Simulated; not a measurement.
The gradient vanishes at this geometry of W(O)3 (point group C2v).

```xyz
4

W     -0.0838     0.0940    -0.0610
O      1.6760    -0.4134    -0.6531
O     -0.4891    -0.9228     1.5222
O     -1.1031     1.2421    -0.8081
```
Charge 0, spin multiplicity 5.

Minimum or saddle, according to r2SCAN/def2-TZVP with def2 ECPs, unrestricted?

Minimum. Harmonic wavenumbers (cm⁻¹): 104, 136, 154, 523, 620, 987. At this level the state lies 113.2 kcal/mol above the end found at multiplicity 1. At this point <S²> = 6.02. Spin–orbit coupling is left out, which matters for heavy atoms.
